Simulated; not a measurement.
`B[SiH](F)Cl` + `C=C(F)SC` → `F[SiH](F)Cl` + `BC(=C)SC`  (formal exchange of groups at the Si–B bond)

Gas-phase electronic energies from the program, PBE0-D4/def2-TZVP geometries. CCSD(T)/CBS adds triple-zeta CCSD(T) − MP2 to the extrapolated MP2 energy (def2 sets, frozen cores). DFT in def2-TZVPP. Each species was taken in one conformer, which may not be the lowest.

```json
{"species": "`B[SiH](F)Cl`", "B2PLYP energy (Eh)": "-876.01256"}
{"species": "`C=C(F)SC`", "B2PLYP energy (Eh)": "-615.14462"}
{"species": "`F[SiH](F)Cl`", "B2PLYP energy (Eh)": "-949.93678"}
{"species": "`BC(=C)SC`", "B2PLYP energy (Eh)": "-541.32410"}
```

**Question.** Work out ΔE.

**Answer.** ΔE = (-949.93678) + (-541.32410) − (-876.01256) − (-615.14462) = -0.10370 Eh = -2.82 eV. CCSD(T)/CBS gives -2.88 eV.

Largest T1 diagnostic among the species: 0.012.

From PBE to PBE0 (25 % exact exchange), in def2-TZVPP and without D4, ΔE moves by −0.09 eV. The D4 term adds −0.04 eV with B3LYP and −0.02 eV with PBE0; it sums over pairs of atoms, weighted by their polarisabilities, and B3LYP, whose exchange is more repulsive, gets the larger term.

B3LYP here is the variant with VWN-RPA as its local correlation; programs differ in this.

Wall times of runs on species here (5 to 12 atoms): PBE0-D4/def2-TZVPP single point (4 runs), 2.2 to 3.4 s each; PBE0-D4/def2-TZVP vibrational analysis (3 runs), 52 to 88 s each. They ran on 2 to 4 threads of various Arm Neoverse and Intel Xeon processors (where recorded). Some hosts were shared, so the times are rough. The program was a development build.
